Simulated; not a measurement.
Species: Fr. Configuration: [Rn] 7s1. Method: scalar-relativistic Kohn-Sham, r2SCAN, spin-polarised, spherical densities, finite nucleus; open shells are filled with parallel spins first (spin-orbit coupling, left out, can overturn this in heavy ions); meta-GGA in the generalised Kohn-Sham scheme; Fermi nuclear charge, rms radius 5.6951 fm; computed with a radial shooting solver on a logarithmic mesh with Libxc functionals.

X-ray form factor f0, the Fourier transform of the density (f0(0) = 87):

sin(theta)/lambda (1/angstrom),f0 (electrons)
0.05,85.340
0.1,81.694
0.15,77.424
0.2,73.028
0.25,68.833
0.3,64.986
0.4,58.241
0.5,52.397
0.6,47.276
0.8,39.041
1,32.843
1.25,26.768
1.5,22.056
2,16.282

Timing: the run behind this took 5.5 s of wall time on one thread (processor not recorded).
